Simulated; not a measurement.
Dispersion coefficients C6 (hartree bohr^6) between ground-configuration atoms and ions, from the Casimir-Polder integral (3/pi) of alpha_A(iw) alpha_B(iw). All-electron calculation, non-relativistic Kohn-Sham, LDA (Slater exchange, Perdew-Wang correlation), spin-unpolarised, spherical densities, point nucleus. Program: a radial shooting solver on a logarithmic mesh with Libxc functionals. Response by self-consistent Sternheimer equations with the Hartree and adiabatic LDA kernel. For heavy and open-shell atoms this level of theory can miss by tens of per cent.

C6,As3+,V+,Xe2+,I3+,Mo,Sb+,Zn+
As3+,21.71,,,,,,
V+,39.54,77.29,,,,,
Xe2+,45.46,81.62,95.81,,,,
I3+,36.26,65.20,76.34,60.88,,,
Mo,124.2,258.6,251.8,201.2,916.0,,
Sb+,68.13,128.6,141.2,112.6,420.1,219.5,
Zn+,37.82,72.79,78.04,62.32,241.4,122.7,69.14

Static polarisabilities (bohr^3): As3+ ([Ar] 3d10 4s2) 6.935, V+ ([Ar] 3d4) 20.22, Xe2+ ([Kr] 4d10 5s2 5p4) 13.28, I3+ ([Kr] 4d10 5s2 5p2) 10.72, Mo ([Kr] 4d5 5s1) 85.79, Sb+ ([Kr] 4d10 5s2 5p2) 26.40, Zn+ ([Ar] 3d10 4s1) 16.57. The combination rule 2 Ca Cb / ((alpha_b/alpha_a) Ca + (alpha_a/alpha_b) Cb) gives 126.1 for V+-Sb+, against 128.6 from the integral.

Cost: 7 timed runs behind this needed 0.34 to 0.67 s of wall time each (median 0.62 s), on one thread (processor not recorded).
